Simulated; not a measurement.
`[F][In]([Cl])[O][SiH3]` + CH₃OH → `C[O][In]([F])[Cl]` + silanol  (ligand exchange at the In–O bond)

Gas-phase electronic energies from the program, PBE0-D4/def2-TZVP geometries. CCSD(T)/CBS adds triple-zeta CCSD(T) − MP2 to the extrapolated MP2 energy (def2 sets, frozen cores). This one scheme is used for every species. Functionals use def2-TZVPP. HSE06 is defined as in plane-wave codes. Elements past krypton have def2 core potentials. For In outer-core shells are correlated without core-valence functions, which leaves a few kJ/mol of doubt a bond. Each species was taken in one conformer, which may not be the lowest.

`[F][In]([Cl])[O][SiH3]`:

Cartesian coordinates in Å:
```
F -2.098 -1.682 -0.545
In -1.108 -1.044 0.987
Cl -1.670 -1.750 3.080
O 0.345 0.196 0.611
Si 0.980 0.902 -0.728
H -0.053 1.687 -1.459
H 1.536 -0.120 -1.656
H 2.069 1.811 -0.289
```

CH₃OH:

Z-matrix (Å, degrees):
```
C
O 1 1.409
H 1 1.097 2 112.4
H 1 1.090 2 107.0 3 -118.5
H 1 1.097 2 112.4 3 123.0
H 2 0.959 1 108.5 3 -61.6
```

`C[O][In]([F])[Cl]`:

Z-matrix (Å, degrees):
```
C
O 1 1.414
H 1 1.095 2 113.5
H 1 1.094 2 107.7 3 119.6
H 1 1.096 2 111.2 3 -122.1
In 2 1.955 1 121.3 3 34.3
Cl 6 2.284 2 126.0 1 175.6
F 6 1.940 2 115.3 1 -6.0
```

`O[SiH3]`:

Z-matrix (Å, degrees):
```
Si
O 1 1.648
H 1 1.489 2 111.7
H 1 1.489 2 111.7 3 120.9
H 1 1.481 2 105.9 3 -119.6
H 2 0.957 1 117.9 3 -60.5
```

(1) Is it downhill or uphill in electronic energy at CCSD(T)/CBS, and by how much? (Estimate.)

(2) What do these levels give: PBE-D4, revPBE-D4, r2SCAN-D4, B97M-V, r2SCANh-D4, HSE06-D4, B2PLYP, HF/def2-SVP, MP2/def2-TZVPP, SCS-MP2/def2-TZVPP, SCS-MP2/def2-QZVPP, CCSD/CBS(def2)? (Estimate.)

Largest T1 diagnostic among the species: 0.016.

Results:

(1) The calculation gave: Uphill: ΔE = +19.5 kJ/mol.

(2) The calculation gave: PBE-D4 10.9, revPBE-D4 10.4, r2SCAN-D4 14.2, B97M-V 16.1, r2SCANh-D4 16.2, HSE06-D4 17.0, B2PLYP 16.7, HF/def2-SVP 32.6, MP2/def2-TZVPP 19.1, SCS-MP2/def2-TZVPP 20.5, SCS-MP2/def2-QZVPP 20.7, CCSD/CBS(def2) 21.2 kJ/mol.

Leaving LDA and LC-ωPBE aside and taking each functional with its dispersion term where it has one, the values, not all of them listed here, spread over 12.4 kJ/mol, from revPBE-D4 to BHLYP-D4. From r2SCAN to r2SCAN0 (25 % exact exchange), in def2-TZVPP and without D4, ΔE moves by +4.4 kJ/mol.

Wall times of runs on species here (6 to 8 atoms): revPBE-D4/def2-TZVPP single point (4 runs), 0.8 to 2.2 s each; BHLYP-D4/def2-TZVPP single point (4 runs), 1 to 3.9 s each; CCSD(T)/def2-SVP single point (4 runs), 0.4 to 7 s each; B97M-V/def2-TZVPP single point (4 runs), 3.5 to 10 s each; PBE0-D4/def2-TZVP relaxation (4 runs), 6 to 54 s each; CCSD(T)/def2-TZVPP single point (4 runs), 5.5 s to 3.9 min each. They ran on 2 to 4 threads of Arm Neoverse V1 (where recorded). Some hosts were shared with other jobs. The program was a development build.
